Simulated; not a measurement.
Reactions of `[AlH2][CH2][AlH2]`.

Calculated with an electronic-structure code (gas phase, PBE0-D4/def2-TZVP geometries, no zero-point term in ΔE). CBS: MP2 limit from def2 TZ/QZ plus the TZ coupled-cluster correction, frozen cores. This one scheme is used for every species, atoms too. DFT in def2-TZVPP. No spin–orbit coupling; open shells (•) take unrestricted orbitals. Spin–orbit coupling would lower the free atoms: a little for Al, C. For Br outer-core shells are correlated without core-valence functions, so the limit isn't a true one: a few kJ/mol of doubt a bond, and 10 to 20 or more in all where bonds break to atoms. Scalar relativity is left out up to krypton. One conformer a species, not always the lowest. Close contacts that the SMILES don't draw, and that count in the energies: Cl···Al 2.53 Å in `[AlH2][CH2]C(Cl)Cl`.

```csv
reaction,CCSD(T)/CBS(def2) (eV)
`[AlH2][CH2][AlH2]` + `O[SiH](O)[SiH3]` → `O[SiH]([SiH3])[O][AlH2]` + `[CH3][AlH2]`,?
`[AlH2][CH2][AlH2]` + `NB(O)F` → `OB(F)[NH][AlH2]` + `[CH3][AlH2]`,-0.80
`[AlH2][CH2][AlH2]` + `BC` → `C[BH][AlH2]` + `[CH3][AlH2]`,0.64
`[AlH2][CH2][AlH2]` + NH₃ → `[NH2][AlH2]` + `[CH3][AlH2]`,?
`[AlH2][CH2][AlH2]` + `CNC` → `CN(C)[CH2][AlH2]` + `[AlH3]`,1.09
`[AlH2][CH2][AlH2]` + `ClCCl` → `[AlH2][CH2]C(Cl)Cl` + `[AlH3]`,0.42
`[AlH2][CH2][AlH2]` + `C=C(N)Cl` → `N/C(Cl)=[CH]/[AlH2]` + `[CH3][AlH2]`,-0.02
`[AlH2][CH2][AlH2]` + `[OH][AlH2]` → `[AlH2][O][AlH2]` + `[CH3][AlH2]`,-1.41
`[AlH2][CH2][AlH2]` → 2 Al• + C• + 6 H•,?
`[AlH2][CH2][AlH2]` + HBr → `[AlH2][Br]` + `[CH3][AlH2]`,-1.48
```

Task: Fill in the missing values. (An estimate is asked.)

Result: The calculation gave: `[AlH2][CH2][AlH2]` + `O[SiH](O)[SiH3]` → `O[SiH]([SiH3])[O][AlH2]` + `[CH3][AlH2]`: -1.42 eV; `[AlH2][CH2][AlH2]` + NH₃ → `[NH2][AlH2]` + `[CH3][AlH2]`: -0.75 eV; `[AlH2][CH2][AlH2]` → 2 Al• + C• + 6 H•: +27.19 eV.

Largest T1 diagnostic: 0.018, for Al•.

Wall-clock times of runs on species here (2 to 15 atoms): PBE0-D4/def2-TZVPP single point (21 runs), 0.35 to 4.4 s each on 2 to 4 threads; PBE0-D4/def2-TZVP vibrational analysis (19 runs), 3.5 s to 5.3 min each on 2 to 4 threads, plus one NVIDIA H100 GPU for one of the runs. They ran on various AMD EPYC, Arm Neoverse and Intel Xeon processors (where recorded). Some hosts and some GPUs were shared, so the times are rough. The program was a development build.
